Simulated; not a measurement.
The input (input.yaml):

```yaml
crystal:
  periodic: [false, false, false]
  atoms:
    - { symbol: Ge, position_ang: [0.185751, 0.018729, 0.225304] }
    - { symbol: H, position_ang: [0.205374, -0.071581, 1.766958] }
    - { symbol: F, position_ang: [1.853569, -0.013079, -0.312634] }
    - { symbol: H, position_ang: [-0.468827, 1.268441, -0.403427] }
    - { symbol: Cl, position_ang: [-0.775467, -1.749211, -0.568201] }
basis:
  gaussian: { orbitals: def2-SVP }
hamiltonian:
  xc: pbe
neb:
  order_check: false
  images: 9
  f_tol: 0.05
  max_iterations: 60
  final_atoms:
    - { symbol: Ge, position_ang: [-0.65249848, 0.64558794, 0.62933939] }
    - { symbol: H, position_ang: [1.15484124, -0.84222736, 0.34651976] }
    - { symbol: F, position_ang: [1.52351034, -0.00102997, 0.68774399] }
    - { symbol: H, position_ang: [-0.3614334, 1.21491625, -0.85942226] }
    - { symbol: Cl, position_ang: [-0.66401971, -1.56394786, -0.09618088] }
  initial_path:
    images:
      - { positions_ang: [[0.185751, 0.018729, 0.225304], [0.205374, -0.071581, 1.766958], [1.853569, -0.013079, -0.312634], [-0.468827, 1.268441, -0.403427], [-0.775467, -1.749211, -0.568201]] }
      - { positions_ang: [[0.14852531, 0.0149668, 0.18033749], [0.35795506, -0.05708077, 1.70514299], [1.84533829, -0.01045328, -0.15034077], [-0.52138759, 1.26763671, -0.42567878], [-0.83003108, -1.76177046, -0.60146093]] }
      - { positions_ang: [[0.11129963, 0.01120459, 0.13537098], [0.51053611, -0.04258054, 1.64332798], [1.83710759, -0.00782755, 0.01195246], [-0.57394818, 1.26683241, -0.44793055], [-0.88459515, -1.77432992, -0.63472087]] }
      - { positions_ang: [[0.07407394, 0.00744239, 0.09040446], [0.66311717, -0.0280803, 1.58151298], [1.82887688, -0.00520183, 0.17424569], [-0.62650877, 1.26602812, -0.47018233], [-0.93915923, -1.78688938, -0.6679808]] }
      - { positions_ang: [[0.03684826, 0.00368019, 0.04543795], [0.81569822, -0.01358007, 1.51969797], [1.82064618, -0.0025761, 0.33653892], [-0.67906936, 1.26522383, -0.49243411], [-0.9937233, -1.79944884, -0.70124073]] }
      - { positions_ang: [[-0.00037743, -8.202e-05, 0.00047144], [0.96827928, 0.00092016, 1.45788296], [1.81241547, 4.962e-05, 0.49883215], [-0.73162995, 1.26441953, -0.51468589], [-1.04828738, -1.8120083, -0.73450066]] }
      - { positions_ang: [[-0.13080164, 0.12905197, 0.12624503], [1.00559167, -0.16770934, 1.23561032], [1.75463445, -0.00016629, 0.53661452], [-0.65759064, 1.25451887, -0.58363316], [-0.97143384, -1.76239621, -0.60683671]] }
      - { positions_ang: [[-0.26122585, 0.25818596, 0.25201862], [1.04290407, -0.33633885, 1.01333768], [1.69685342, -0.00038221, 0.57439689], [-0.58355133, 1.24461822, -0.65258044], [-0.89458031, -1.71278412, -0.47917275]] }
      - { positions_ang: [[-0.39165006, 0.38731996, 0.37779221], [1.08021646, -0.50496835, 0.79106504], [1.63907239, -0.00059813, 0.61217926], [-0.50951202, 1.23471756, -0.72152771], [-0.81772678, -1.66317203, -0.3515088]] }
      - { positions_ang: [[-0.52207427, 0.51645395, 0.5035658], [1.11752885, -0.67359786, 0.5687924], [1.58129137, -0.00081405, 0.64996162], [-0.43547271, 1.2248169, -0.79047498], [-0.74087324, -1.61355995, -0.22384484]] }
      - { positions_ang: [[-0.65249848, 0.64558794, 0.62933939], [1.15484124, -0.84222736, 0.34651976], [1.52351034, -0.00102997, 0.68774399], [-0.3614334, 1.21491625, -0.85942226], [-0.66401971, -1.56394786, -0.09618088]] }
```

Run as:

```bash
$ dft run input.yaml --threads 1 --pin off --max-ram 2048MiB --backend cpu --events-out ev --progress --plain --runs-dir out
```

Hardware: 1 thread of Arm Neoverse V1, with other jobs on the host.

Problem. Roughly how long does this run take, and how much memory?

Solution. 3.1 min, with a peak of 0.13 GiB, for 12 band iterations.
